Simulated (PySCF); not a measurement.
Species: CH6F2Ge2.
SMILES: `[CH3][Ge]([F])([F])[GeH3]`

Method: PBE0-D3(BJ)/def2-SVP geometry optimisation, gas phase in PySCF.

Masses are those of the commonest isotopes; rigid-rotor values at the optimised geometry. 

Task: Give the principal moments of inertia and the rotational constants in GHz.

Result: Ia = 156.55, Ib = 449.54, Ic = 454.01 u·Å²; 505379 MHz·u·Å²/I gives 3228, 1124 and 1113 MHz, that is A = 3.2282, B = 1.1242, C = 1.1131 GHz.

Task: What kind of rotor is it?

Result: A near-prolate asymmetric top; Ray's κ = -0.990.

Task: What does the inertial defect say?

Result: Not planar: Δ = Ic − Ia − Ib = -152.08 u·Å². For a rigid frame Δ = −2 Σ m c², so Σ m c² = 76.04 u·Å² lies off the ab plane: 4.79 from hydrogen and 71.25 from heavier atoms. The atom farthest from that plane is 1.37 Å away.

Task: Give the coordinates in the principal-axis frame, origin at the centre of mass.

Result: The sense of each axis is arbitrary; atoms in the order of the calculation.
```json
{"atom": "C1", "mass (u)": "12.000", "a (Å)": "-1.772", "b (Å)": "-1.684", "c (Å)": "0.004"}
{"atom": "Ge2", "mass (u)": "73.921", "a (Å)": "-0.744", "b (Å)": "-0.050", "c (Å)": "0.000"}
{"atom": "F3", "mass (u)": "18.998", "a (Å)": "-1.268", "b (Å)": "0.899", "c (Å)": "1.365"}
{"atom": "F4", "mass (u)": "18.998", "a (Å)": "-1.260", "b (Å)": "0.889", "c (Å)": "-1.374"}
{"atom": "Ge5", "mass (u)": "73.921", "a (Å)": "1.673", "b (Å)": "-0.052", "c (Å)": "0.001"}
{"atom": "H6", "mass (u)": "1.008", "a (Å)": "-1.550", "b (Å)": "-2.272", "c (Å)": "-0.898"}
{"atom": "H7", "mass (u)": "1.008", "a (Å)": "-1.528", "b (Å)": "-2.282", "c (Å)": "0.893"}
{"atom": "H8", "mass (u)": "1.008", "a (Å)": "-2.843", "b (Å)": "-1.435", "c (Å)": "0.018"}
{"atom": "H9", "mass (u)": "1.008", "a (Å)": "2.176", "b (Å)": "-0.802", "c (Å)": "-1.244"}
{"atom": "H10", "mass (u)": "1.008", "a (Å)": "2.170", "b (Å)": "1.399", "c (Å)": "-0.024"}
{"atom": "H11", "mass (u)": "1.008", "a (Å)": "2.182", "b (Å)": "-0.763", "c (Å)": "1.265"}
```

Task: List the rotational levels J(Ka,Kc) to J = 5 (cm⁻¹).

Result: Above 0(0,0):
J = 1: 1(0,1) 0.0746, 1(1,1) 0.1448, 1(1,0) 0.1452
J = 2: 2(0,2) 0.2239, 2(1,2) 0.2937, 2(1,1) 0.2948, 2(2,1) 0.5054, 2(2,0) 0.5054
J = 3: 3(0,3) 0.4478, 3(1,3) 0.5170, 3(1,2) 0.5193, 3(2,2) 0.7292, 3(2,1) 0.7293, 3(3,1) 1.0811, 3(3,0) 1.0811
J = 4: 4(0,4) 0.7463, 4(1,4) 0.8148, 4(1,3) 0.8185, 4(2,3) 1.0278, 4(2,2) 1.0278, 4(3,2) 1.3796, 4(3,1) 1.3796, 4(4,1) 1.8722, 4(4,0) 1.8722
J = 5: 5(0,5) 1.1194, 5(1,5) 1.1870, 5(1,4) 1.1926, 5(2,4) 1.4009, 5(2,3) 1.4010, 5(3,3) 1.7528, 5(3,2) 1.7528, 5(4,2) 2.2453, 5(4,1) 2.2453, 5(5,1) 2.8786, 5(5,0) 2.8786

Task: Which types of transition are allowed, and where do some lines up to J = 4 fall?

Result: The dipole components are |μa| = 1.26 D, |μb| = 2.89 D, |μc| = 0.00 D; the mirror of this Cs structure is the ab plane, so μc vanishes by symmetry (the 0.02 D computed is a residue) and there are no c-type lines. The squared components, which scale the intensities, stand as 0.19 : 1.00 (a : b). Some of the stronger lines:

```
type  branch         J(Ka,Kc)    MHz  lower level (cm⁻¹)
   b       Q  1(1,0) ← 1(0,1)   2115               0.075
   b       Q  3(1,2) ← 3(0,3)   2143               0.448
   a       R  1(0,1) ← 0(0,0)   2237               0.000
   b       R  4(1,3) ← 3(2,2)   2676               0.729
   a       R  2(1,2) ← 1(1,1)   4464               0.145
   a       R  2(1,1) ← 1(1,0)   4486               0.145
   b       R  3(0,3) ← 2(1,2)   4619               0.294
   b       Q  4(2,2) ← 4(1,3)   6274               0.819
   b       Q  3(2,1) ← 3(1,2)   6296               0.519
   b       Q  2(2,0) ← 2(1,1)   6312               0.295
   b       Q  3(2,2) ← 3(1,3)   6362               0.517
   b       Q  4(2,3) ← 4(1,4)   6384               0.815
   b       R  2(1,2) ← 1(0,1)   6568               0.075
   a       R  3(2,1) ← 2(2,0)   6712               0.505
   a       R  3(1,2) ← 2(1,1)   6729               0.295
   a       R  4(2,3) ← 3(2,2)   8949               0.729
   a       R  4(3,1) ← 3(3,0)   8949               1.081
   b       Q  3(3,1) ← 3(2,2)  10548               0.729
   b       R  2(2,1) ← 1(1,0)  10798               0.145
   b       R  3(2,1) ← 2(1,2)  13058               0.294
   b       Q  4(4,0) ← 4(3,1)  14767               1.380
   b       R  4(2,2) ← 3(1,3)  15312               0.517
   b       R  3(3,1) ← 2(2,0)  17260               0.505
   b       R  4(4,1) ← 3(3,0)  23716               1.081
   b       R  4(4,0) ← 3(3,1)  23716               1.081
```

Task: Estimate the classical rotational partition function at 10 K, 100 K and 500 K.

Result: Point group Cs, symmetry number σ = 1; q = (√π/σ)·√((kT/h)³/(ABC)), k/h = 20836.6 MHz/K: 2650 at 10 K, 83900 at 100 K, 938000 at 500 K.

Not checked by PBE0-D3(BJ)/def2-SVP frequencies. Constants of a rigid frame at the computed geometry: no zero-point averaging, no centrifugal distortion. A rigid rotor knows nothing of internal rotation, which can split or shift real lines.

The PBE0-D3(BJ)/def2-SVP geometry optimisation behind this (11 atoms in its input) took 2.7 min of wall time on one thread of Arm Neoverse V2, with a peak memory of 0.53 GiB. The host was shared with other jobs, which can slow a run.
